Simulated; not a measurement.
Problem. Coulomb parameter of the 5f shell of the berkelium ion Bk2+ in the model configuration [Rn] 5f7.5 7p1.5, as a second difference U = [E(n + 0.5) + E(n - 0.5) - 2 E(n)] / (0.5)^2 with all orbitals relaxed. "Bare": the charge of the atom changes with n. "Screened": the 7p shell takes up the change at fixed total charge, which measures U(5f,5f) + U(7p,7p) - 2 U(5f,7p). Method: Dirac Kohn-Sham, PBE, spin-unpolarised, spherical densities, point nucleus; open shells are shared between the two j in proportion to 2j + 1; computed with a radial shooting solver on a logarithmic mesh with Libxc functionals. Estimate both.

Solution. U(bare) = 14.272 eV, U(screened by 7p) = 5.746 eV.

Time and hardware: 5 timed runs behind this took 0.33 to 0.41 s of wall time each (median 0.35 s), on one thread (processor not recorded).
